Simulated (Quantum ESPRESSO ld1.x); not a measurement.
All-electron atom: Ac VI in [Hg] 6p4. Calculated with ld1.x of Quantum ESPRESSO 7.5: non-relativistic Kohn-Sham, PBEsol, spin-unpolarised, spherical densities, point nucleus; relativity is left out, which matters for an element this heavy.

Unscreened Slater integrals over Kohn-Sham orbitals (eV). Empty in this configuration: 5f, 6d, 7s.

\begin{tabular}{lr}
integral & value \\ \hline
F0(7s,7s) & 7.3981 \\
F0(7s,6d) & 8.3837 \\
G2(7s,6d) & 1.8327 \\
F0(7s,5f) & 9.2345 \\
G3(7s,5f) & 0.68049 \\
F0(7s,6p) & 8.7846 \\
G1(7s,6p) & 0.84720 \\
F0(7s,6s) & 8.9285 \\
G0(7s,6s) & 0.54508 \\
F0(6d,6d) & 10.546 \\
F2(6d,6d) & 5.7980 \\
F4(6d,6d) & 3.9866 \\
F0(6d,5f) & 12.420 \\
F2(6d,5f) & 4.8517 \\
F4(6d,5f) & 2.7632 \\
G1(6d,5f) & 2.7231 \\
G3(6d,5f) & 2.2052 \\
G5(6d,5f) & 1.7159 \\
F0(6d,6p) & 11.528 \\
F2(6d,6p) & 6.0489 \\
G1(6d,6p) & 7.0878 \\
G3(6d,6p) & 4.5342 \\
F0(6d,6s) & 11.856 \\
G2(6d,6s) & 4.8923 \\
F0(5f,5f) & 17.856 \\
F2(5f,5f) & 9.0583 \\
F4(5f,5f) & 5.9360 \\
F6(5f,5f) & 4.3603 \\
F0(5f,6p) & 14.562 \\
F2(5f,6p) & 6.6602 \\
G2(5f,6p) & 4.2976 \\
G4(5f,6p) & 3.2490 \\
F0(5f,6s) & 15.485 \\
G3(5f,6s) & 4.4419 \\
F0(6p,6p) & 13.025 \\
F2(6p,6p) & 7.2233 \\
F0(6p,6s) & 13.576 \\
G1(6p,6s) & 9.4021 \\
F0(6s,6s) & 14.237 \\
\end{tabular}

Derived for the open shells (J is the average intra-shell exchange parameter used in DFT+U). 6p: J = F2/5 = 1.445 eV.

Cost: the run behind this took 1.2 s (wall time) on one thread (processor not recorded).
